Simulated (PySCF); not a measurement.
trans-dichloroethylene (C$_{2}$H$_{2}$Cl$_{2}$), singlet, geometry from GFN2-xTB; B3LYP/6-31G, IEF-PCM(tetrahydrofuran) run with PySCF.

Here is a job for PySCF.
```python
from pyscf import gto, scf, dft, solvent

mol = gto.Mole()
mol.atom = '''
    Cl    2.106123    0.343046    0.031921
    C     0.549177   -0.369454   -0.001528
    C    -0.549177    0.369454    0.001528
    Cl   -2.106123   -0.343046   -0.031921
    H     0.546211   -1.447747   -0.024711
    H    -0.546211    1.447747    0.024711
'''
mol.basis = '6-31g'
mol.charge = 0
mol.spin = 0
mol.verbose = 4
mol.build()

mf = dft.RKS(mol)
mf.xc = 'b3lyp'
mf = mf.PCM()
mf.with_solvent.method = 'IEF-PCM'
mf.with_solvent.eps = 7.4257
mf.kernel()
```

Problem. Predict the main parts of the log of this PySCF run.

Solution. 
```
PySCF version 2.14.0

[INPUT] verbose = 4
[INPUT] num. atoms = 6
[INPUT] num. electrons = 48
[INPUT] charge = 0
[INPUT] spin (= nelec alpha-beta = 2S) = 0
[INPUT] symmetry False subgroup None
[INPUT] Mole.unit = angstrom
[INPUT] Symbol           X                Y                Z      unit          X                Y                Z       unit  Magmom
[INPUT]  1 Cl     2.106123000000   0.343046000000   0.031921000000 AA    3.979995654647   0.648262988128   0.060321947622 Bohr   0.0
[INPUT]  2 C      0.549177000000  -0.369454000000  -0.001528000000 AA    1.037794123910  -0.698166875625  -0.002887501518 Bohr   0.0
[INPUT]  3 C     -0.549177000000   0.369454000000   0.001528000000 AA   -1.037794123910   0.698166875625   0.002887501518 Bohr   0.0
[INPUT]  4 Cl    -2.106123000000  -0.343046000000  -0.031921000000 AA   -3.979995654647  -0.648262988128  -0.060321947622 Bohr   0.0
[INPUT]  5 H      0.546211000000  -1.447747000000  -0.024711000000 AA    1.032189196225  -2.735845327661  -0.046697022264 Bohr   0.0
[INPUT]  6 H     -0.546211000000   1.447747000000   0.024711000000 AA   -1.032189196225   2.735845327661   0.046697022264 Bohr   0.0

nuclear repulsion = 176.794470222259
number of shells = 28
number of NR pGTOs = 144
number of NR cGTOs = 48
basis = 6-31g
ecp = {}

******** <class 'pyscf.solvent._attach_solvent.PCMRKS'> ********
method = PCMRKS
initial guess = minao
damping factor = 0
level_shift factor = 0
DIIS = <class 'pyscf.scf.diis.CDIIS'>
diis_start_cycle = 1
diis_space = 8
diis_damp = 0
SCF conv_tol = 1e-09
SCF conv_tol_grad = None
SCF max_cycles = 50
direct_scf = True
direct_scf_tol = 1e-13
XC library pyscf.dft.libxc version 7.1.2
    S. Lehtola, C. Steigemann, M. J. T. Oliveira, and M. A. L. Marques,  SoftwareX 7, 1–5 (2018)
XC functionals = b3lyp
    P. J. Stephens, F. J. Devlin, C. F. Chabalowski, and M. J. Frisch,  J. Phys. Chem. 98, 11623 (1994)
radial grids:
    Treutler-Ahlrichs [JCP 102, 346 (1995); DOI:10.1063/1.469408] (M4) radial grids

becke partition: Becke, JCP 88, 2547 (1988); DOI:10.1063/1.454033
pruning grids: <function nwchem_prune>
grids dens level: 3
symmetrized grids: False
atomic radii adjust function: <function treutler_atomic_radii_adjust>
small_rho_cutoff = 0
******** <class 'pyscf.solvent.pcm.PCM'> (In testing) ********

WARN: PCM is an experimental feature. It is still in testing.
Features and APIs may be changed in the future.

lebedev_order = 29 (302 grids per sphere)
eps = 7.4257
frozen = False
Set gradient conv threshold to 3.16228e-05
Initial guess from minao.
tot grids = 85616
PCM E_diel = -0.000136135194327789
Solvent Energy = -0.000136135194327789
init E= -998.238897102707
  HOMO = -0.260578954210246  LUMO = -0.0433501865017065  gap/eV = 5.91110
PCM E_diel = -0.0054554917666788
Solvent Energy = -0.0054554917666788
cycle= 1 E= -997.703055314005  delta_E= 0.536  |g|= 0.175  |ddm|= 2.66
  HOMO = -0.249234537597321  LUMO = -0.018512679721185  gap/eV = 6.27826
PCM E_diel = -0.00283220951258094
Solvent Energy = -0.00283220951258094
cycle= 2 E= -997.705700512449  delta_E= -0.00265  |g|= 0.171  |ddm|= 0.744
  HOMO = -0.25306541912447  LUMO = -0.00590548268870017  gap/eV = 6.72556
PCM E_diel = -0.00370477115809015
Solvent Energy = -0.00370477115809015
cycle= 3 E= -997.714087423876  delta_E= -0.00839  |g|= 0.0328  |ddm|= 0.292
  HOMO = -0.258318076282873  LUMO = -0.0126015490040849  gap/eV = 6.68629
PCM E_diel = -0.00364123741741064
Solvent Energy = -0.00364123741741064
cycle= 4 E= -997.714370105542  delta_E= -0.000283  |g|= 0.00779  |ddm|= 0.04
  HOMO = -0.2567970408782  LUMO = -0.010813405383389  gap/eV = 6.69356
PCM E_diel = -0.00365630951729806
Solvent Energy = -0.00365630951729806
cycle= 5 E= -997.714388419234  delta_E= -1.83e-05  |g|= 0.000444  |ddm|= 0.0135
  HOMO = -0.256886738521669  LUMO = -0.010915259137136  gap/eV = 6.69322
PCM E_diel = -0.00365436899154761
Solvent Energy = -0.00365436899154761
cycle= 6 E= -997.714388501509  delta_E= -8.23e-08  |g|= 2.67e-05  |ddm|= 0.0014
  HOMO = -0.256880815645549  LUMO = -0.0109066768404524  gap/eV = 6.69330
PCM E_diel = -0.00365458100354398
Solvent Energy = -0.00365458100354398
cycle= 7 E= -997.714388501808  delta_E= -2.99e-10  |g|= 1.87e-06  |ddm|= 8.22e-05
  HOMO = -0.256880872503494  LUMO = -0.0109069337204666  gap/eV = 6.69329
PCM E_diel = -0.00365455784537586
Solvent Energy = -0.00365455784537586
Extra cycle  E= -997.714388501812  delta_E= -3.87e-12  |g|= 1.38e-06  |ddm|= 5.47e-06
converged SCF energy = -997.714388501812
```
